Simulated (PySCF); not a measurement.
Choosing a molecule for a target property.

All species are isolated and taken at one optimised geometry, non-relativistic unless stated; the electronic structure was computed with PySCF and density fitting.

The conformers computed, where there is a choice (atom-mapped SMILES and torsion angles):
- `[CH3:1][C:2]([CH3:3])([CH2:4][F:5])[CH:6]([F:7])[F:8]`: C1–C2–C4–F5 180°, C1–C2–C6–F7 -56°
- `[NH2:1][CH2:2]/[CH:3]=[CH:4]/[F:5]`: N1–C2–C3–C4 -8°, H–N1–C2–C3 -65°, H–N1–C2–C3 176°
- `[CH3:1][CH2:2][C@H:3]([CH3:4])[C:5]([F:6])([F:7])[F:8]`: C1–C2–C3–C4 -67°, C2–C3–C5–F6 -178°
- `[N:1]#[C:2][Si@@H:3]([SiH3:4])[CH:5]1[CH2:6][CH2:7]1`: C2–Si3–C5–C6 85°
- `[CH3:1][C:2]([CH3:3])([C:4](=[O:5])[Cl:6])[C:7](=[O:8])[Cl:9]`: C1–C2–C4–O5 107°, C1–C2–C7–O8 -14°
- `[CH3:1][O:2]/[C:3]([C:4](=[O:5])[Cl:6])=[C:7](\[CH3:8])[Cl:9]`: C1–O2–C3–C4 -77°, O2–C3–C4–O5 171°

The conformers of `C#C[C@H]1C[SiH2]N[SiH2]1` aren't listed.

Question: Wanted: HOMO energy below -9.5 eV (PBE0/def2-SVPD) and HOMO–LUMO gap above 9 eV (PBE0/def2-SVPD), at GFN2-xTB geometries. Which candidate meets both?
A. `CC[C@H](C)C(F)(F)F`
B. `N#C[Si@@H]([SiH3])C1CC1`
C. `CC#CCC#N`
D. `C([C@H]1C[SiH2]N[SiH2]1)#C`
E. `CC(C)(CF)C(F)F`
F. `NC/C=C/F`
G. `CC(C)(C(=O)Cl)C(=O)Cl`

Answer: A. Computed values:
```csv
species,HOMO energy,HOMO–LUMO gap
CC[C@H](C)C(F)(F)F,-9.70 eV,10.30 eV
CC(C)(CF)C(F)F,-9.22 eV,9.84 eV
CC(C)(C(=O)Cl)C(=O)Cl,-8.84 eV,6.90 eV
N#C[Si@@H]([SiH3])C1CC1,-8.44 eV,7.73 eV
CC#CCC#N,-7.92 eV,8.21 eV
C([C@H]1C[SiH2]N[SiH2]1)#C,-7.29 eV,7.38 eV
NC/C=C/F,-7.06 eV,7.57 eV
```

Question: Wanted: static isotropic polarisability between 93 au and 100 au (PBE0/def2-SVPD) and electronic spatial extent ⟨r²⟩ about the centre of nuclear charge above 970 bohr² (PBE0/def2-SVPD), at GFN2-xTB geometries. Which candidate meets both?
A. `N#C[Si@@H]([SiH3])C1CC1`
B. `O=C(Cl)C(C(=O)Cl)(C)C`
C. `NC/C=C/F`
D. `CC#CCC#N`
E. `C[P@@]1(=N)C[C@H]1[SiH3]`
F. `C(C(CF)(C)C)(F)F`

Answer: E. Computed values:
| species | static isotropic polarisability | electronic spatial extent ⟨r²⟩ about the centre of nuclear charge |
| --- | --- | --- |
| NC/C=C/F | 47.4 au | 516 bohr² |
| CC#CCC#N | 61.4 au | 792 bohr² |
| C(C(CF)(C)C)(F)F | 63.2 au | 945 bohr² |
| O=C(Cl)C(C(=O)Cl)(C)C | 90.9 au | 1435 bohr² |
| C[P@@]1(=N)C[C@H]1[SiH3] | 94.6 au | 996 bohr² |
| N#C[Si@@H]([SiH3])C1CC1 | 104.3 au | 1398 bohr² |

Question: Wanted: smallest rotational constant above 2 GHz (GFN2-xTB) and lowest singlet excitation above 6 eV (TDDFT PBE0/def2-SVPD), at GFN2-xTB geometries. Which candidate meets both?
A. `C(F)(C(CF)(C)C)F`
B. `CC(C)(C(=O)Cl)C(=O)Cl`
C. `CC[C@H](C)C(F)(F)F`
D. `NC/C=C/F`
E. `CO/C(C(=O)Cl)=C(\C)Cl`
F. `C[P@@]1(=N)C[C@H]1[SiH3]`

Answer: D. Computed values:
```
                 species  smallest rotational constant  lowest singlet excitation
   CO/C(C(=O)Cl)=C(\C)Cl                     0.623 GHz                    3.99 eV
   CC(C)(C(=O)Cl)C(=O)Cl                     0.960 GHz                    4.96 eV
      CC[C@H](C)C(F)(F)F                     1.220 GHz                    9.11 eV
C[P@@]1(=N)C[C@H]1[SiH3]                     1.358 GHz                    5.36 eV
        C(F)(C(CF)(C)C)F                     1.439 GHz                    8.76 eV
                NC/C=C/F                     2.248 GHz                    6.36 eV
```

Cost: 9 timed runs behind this (TDDFT PBE0/def2-SVPD; inputs of 11 to 17 atoms) took 12 to 76 s of wall time each (median 65 s), on one thread of various Arm Neoverse and Intel Xeon processors (where recorded). Some hosts were shared with other jobs, which can slow a run.
